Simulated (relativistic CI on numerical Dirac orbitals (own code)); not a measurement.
Bh²⁺: what numerical and physical settings do to a radial Dirac CI calculation

Reference input:

```
atom Bh  Z=107  charge=2  electrons=105
nucleus A=270  rms_radius_fm=5.9733
hamiltonian dirac-coulomb  breit=on  qed=on  c_scale=1
orbitals kli  potential=per-configuration
slater_scale 1
correlation none
mixing on
grid step=0.0125 r_max=107.9
scf mixing=0.4 start=green max_iterations=150 tolerance=2e-08 node_fill=0.05
configurations
  [Rn] 5f14 6d4 7s
  [Rn] 5f14 6d3 7s2
end
```

Computed lowest total energy -41654.89102 Ha, first excitation 4075.8 cm⁻¹, 26 SCF steps. Runs with settings changed; * marks those that are bad on purpose (the QED terms keep the true α when c is scaled):

| Changed | Outcome | Lowest level | ΔE (Ha) | First excitation (cm⁻¹) | SCF steps | Message |
| --- | --- | --- | --- | --- | --- | --- |
| SCF tolerance 0.0001 | converged | 6d⁴7s ⁶D1/2 | 2.05e-06 | 4075.8 | 20 |  |
| Slater scale 1.2, SCF tolerance 1e-05 | converged | 6d⁴7s ⁶D1/2 | -0.0258 | 3553.2 | 20 |  |
| SCF tolerance 1e-06 | converged | 6d⁴7s ⁶D1/2 | -2.81e-07 | 4075.8 | 23 |  |
| iteration limit 30, speed of light × 10 | converged | 6d⁴7s ⁶D1/2 | 4910 | 19.5 | 24 |  |
| configuration list: repeat * | refused |  |  |  | 0 | a configuration is listed twice |
| nuclear radius 5973.3222 fm * | converged | 6d⁴7s ⁶D1/2 | 24000 | 347.7 | 24 |  |

With so few configurations and no correlation, terms lie too far apart (by 10 to 50 % near neutrality), their order can be wrong, and levels of other configurations are missing.
